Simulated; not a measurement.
The multiplicity was assumed; other spin states weren't computed.

Species: Ga2N2 cluster started as a rhombus (charge 0, multiplicity 1), formula Ga2N2.

Problem. How many basis functions does frozen-core CCSD(T)/def2-TZVPP // B3LYP-D3(BJ)/def2-SVP use, how many core orbitals are frozen, and how many electrons are correlated?

Solution. 158 basis functions and 20 frozen orbitals, which leaves 36 correlated electrons (filled d shells below the valence shell are correlated). Core time is of the order of seconds.
